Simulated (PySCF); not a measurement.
# Calibrating a computed deprotonation enthalpy (ΔH)

Energies: ωB97X-D3(BJ)/ma-def2-TZVP (PySCF, density fitting, integration grid level 2) on PBE0-D3(BJ)/ma-def2-SVP structures. The prefix ma- adds one diffuse s and one diffuse p function on all atoms but H. ωB97X-D3(BJ) is ωB97X-V with D3(BJ) in place of VV10. Thermal corrections: GFN2-xTB frequencies, unscaled, ideal gas at 298.15 K and 1 bar, quasi-RRHO entropy. These were taken at the GFN2-xTB minima.

| molecule | computed / kJ/mol | measured / kJ/mol |
| --- | --- | --- |
| 3-fluorophenol, `Oc1cccc(F)c1` (C6H5FO) | 1447 | 1438 |
| 2-fluorophenol, `Oc1ccccc1F` (C6H5FO) | 1448 | 1446 |
| 2-trifluoromethyl-2-propanol, `CC(C)(O)C(F)(F)F` (C4H7F3O) | 1524 | 1507 |
| 2,4-difluoroaniline, `Nc1ccc(F)cc1F` (C6H5F2N) | 1530 | ? |
| allyltrimethylsilane, `C=CC[Si](C)(C)C` (C6H14Si) | 1590 | 1592 |
| 3-fluorotoluene, `Cc1cccc(F)c1` (C7H7F) | 1594 | 1570 |
| 1,2,3-trifluorobenzene, `Fc1cccc(F)c1F` (C6H3F3) | 1594 | 1571 |
| `Cc1ccc(F)cc1` (C7H7F) | 1618 | 1588 |

Question: Fit a straight line to the complete rows and predict the measured value of `Nc1ccc(F)cc1F` (C6H5F2N).

Answer: measured = 130.5 + 0.906·computed (7 points, rms 9 kJ/mol, correlation 0.989). At 1530 this gives 1517 kJ/mol; the measured value is 1510 kJ/mol, so the fit is off by 7.

Measured values: NIST Chemistry WebBook, evaluated or the median of agreeing entries.

4-fluorotoluene: the gap is larger than usual, and may come from another state, site, conformer or species, from the functional or basis, or from an outlying measurement.

(2,4-difluoroaniline) Structures, frequencies and single points took 14 min of wall time on 1 thread of Arm Neoverse V1 (shared host), launched as `OMP_NUM_THREADS=1 python redox_run.py task.json out`.
